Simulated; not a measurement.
Input (B3LYP-D3(BJ)/def2-TZVP):

Input:
```yaml
crystal:
  periodic: [false, false, false]
  atoms:
    - {symbol: Si, position_ang: [1.40540837, -0.95460260, 0.04673184]}
    - {symbol: Si, position_ang: [-0.61248841, 0.16392219, 0.02614465]}
    - {symbol: H, position_ang: [2.35672361, 0.18485659, -0.15044940]}
    - {symbol: H, position_ang: [-1.40512613, 1.41683643, -0.02674095]}
    - {symbol: H, position_ang: [-1.69808638, -0.82676995, 0.09709081]}
basis:
  gaussian:
    orbitals: def2-TZVP
hamiltonian:
  xc: b3lyp
  dispersion: d3bj
total_charge: 1
relax: {f_tol: 0.002, max_steps: 150}
```

End of the output:

```
reference -15795.33970838 eV, -580.4680278173 hartree; 15, 15 occupied and 77, 77 virtual orbitals, 654 factors
relax step  19: F+E_penalty+E_count = -15795.52441769 eV  Δ(F+E_penalty+E_count) = -1.594e-6 eV  max|allowed force component| = 3.554e-4 eV/Å  Δτ_max = 0.0009 Å  (20 SCF iters, accepted)
integrals: 0.02 GiB planned
654 factors; their error is unknown
mean field: 0.23 GiB planned
mean field -15795.33947918 eV, -580.4680193944 hartree, gradient 5.9e-5 eV, S^2 0.000000; 1 other end points of the search recorded, 0 dependent functions left out
the calculation of the forces begins
reference -15795.33970838 eV, -580.4680278173 hartree; 15, 15 occupied and 77, 77 virtual orbitals, 654 factors
Total energy: -15795.52464689 eV, -580.4748241821 hartree
Atom 0 at     1.651303    -0.658815     0.771430 Å, force     0.000161    -0.000004    -0.000051 eV/Å
Atom 1 at    -0.461605     0.014743     0.208341 Å, force    -0.000355     0.000246    -0.000209 eV/Å
Atom 2 at     1.024546     0.048127    -0.681770 Å, force    -0.000101    -0.000152     0.000127 eV/Å
Atom 3 at    -0.838072     1.440030     0.300782 Å, force     0.000094     0.000010     0.000128 eV/Å
Atom 4 at    -1.329740    -0.859843    -0.606006 Å, force     0.000201    -0.000099     0.000005 eV/Å
Dipole moment:     0.030868    -0.037949     0.079459 e Å
```
